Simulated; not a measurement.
CuCBrO⁺, that is Cu(CO)Br with one electron fewer. Total charge 1; doublet. Geometry PBE0-D4/def2-SVP, that of the neutral singlet; atoms count from 1.

Cartesian coordinates in Å:
```
Cu -0.218 0.332 0.501
C 0.414 -0.590 -0.935
O 0.801 -1.178 -1.818
Br -0.997 1.436 2.252
```

Q: Estimate the Mulliken populations from the PBE0/def2-TZVP orbitals of the program.

A: 
```json
{"atom": "Cu1", "charge (e)": "0.46", "spin (α − β)": "0.10", "d electrons": "9.70"}
{"atom": "C2", "charge (e)": "0.11", "spin (α − β)": "-0.01", "d electrons": "–"}
{"atom": "O3", "charge (e)": "0.12", "spin (α − β)": "0.01", "d electrons": "–"}
{"atom": "Br4", "charge (e)": "0.31", "spin (α − β)": "0.90", "d electrons": "–"}
```
Mulliken values and Mayer orders depend strongly on the basis.

Q: Where does the spin sit?

A: Summed by element: Cu 0.10, C -0.01, O 0.01, Br 0.90, of 1 unpaired in all. Largest on single atoms: Br4 0.90, Cu1 0.10, C2 -0.01.

Q: And the Mayer bond orders between bonded heavy atoms (over 0.3)?

A: Cu1–C2 0.71 (1.82 Å); Cu1–Br4 0.96 (2.21 Å); C2–O3 2.50 (1.13 Å).
